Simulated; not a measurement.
Species: Er52+. Configuration: [Ne] 3s2 3p3.5 3d0.5 (fractional occupations, a model configuration).

Method: Dirac Kohn-Sham, BP86, spin-unpolarised, spherical densities, point nucleus; open shells fill j = l - 1/2 first; computed with a radial shooting solver on a logarithmic mesh with Libxc functionals.

Energy parts (eV):
total: -282211.11
kinetic: 318213.31
electron-nucleus: -628178.07
Hartree: 31886.55
exchange-correlation: -4132.90

Orbitals (lengths in bohr, moments of r in powers of bohr):
[
 {"orbital": "1s1/2", "occ.": "2", "eigenvalue (eV)": "-61044.39", "<r^4>": "8.623e-07"},
 {"orbital": "2s1/2", "occ.": "2", "eigenvalue (eV)": "-13206.49", "<r^4>": "0.0001262"},
 {"orbital": "2p1/2", "occ.": "2", "eigenvalue (eV)": "-12791.39", "<r^4>": "0.00007668"},
 {"orbital": "2p3/2", "occ.": "4", "eigenvalue (eV)": "-11853.54", "<r^4>": "0.0001035"},
 {"orbital": "3s1/2", "occ.": "2", "eigenvalue (eV)": "-5207.413", "<r^4>": "0.003527"},
 {"orbital": "3p1/2", "occ.": "2", "eigenvalue (eV)": "-5052.472", "<r^4>": "0.002995"},
 {"orbital": "3p3/2", "occ.": "1.5", "eigenvalue (eV)": "-4811.396", "<r^4>": "0.003636"},
 {"orbital": "3d3/2", "occ.": "0.5", "eigenvalue (eV)": "-4594.661", "<r^4>": "0.002186"},
 {"orbital": "3d5/2", "occ.": "0", "eigenvalue (eV)": "-4537.279", "<r^4>": "0.002321"},
 {"orbital": "4s1/2", "occ.": "0", "eigenvalue (eV)": "-2744.892", "<r^4>": "0.03992"},
 {"orbital": "4p1/2", "occ.": "0", "eigenvalue (eV)": "-2678.481", "<r^4>": "0.03759"},
 {"orbital": "4p3/2", "occ.": "0", "eigenvalue (eV)": "-2585.021", "<r^4>": "0.04335"},
 {"orbital": "4d3/2", "occ.": "0", "eigenvalue (eV)": "-2496.464", "<r^4>": "0.03544"},
 {"orbital": "4d5/2", "occ.": "0", "eigenvalue (eV)": "-2473.513", "<r^4>": "0.03691"},
 {"orbital": "4f5/2", "occ.": "0", "eigenvalue (eV)": "-2403.551", "<r^4>": "0.02116"},
 {"orbital": "4f7/2", "occ.": "0", "eigenvalue (eV)": "-2394.552", "<r^4>": "0.02159"}
]

The highest occupied level is 3d3/2 at -4594.7 eV. The density falls to 0.001 e/bohr^3 at r = 0.62 bohr. Summed over all electrons, <r^2> = 0.3381 bohr^2, which gives a Langevin (diamagnetic) susceptibility term of -0.268 x 10^-6 cm^3/mol.

Cost: the calculation behind this took 0.07 s on one thread (processor not recorded).
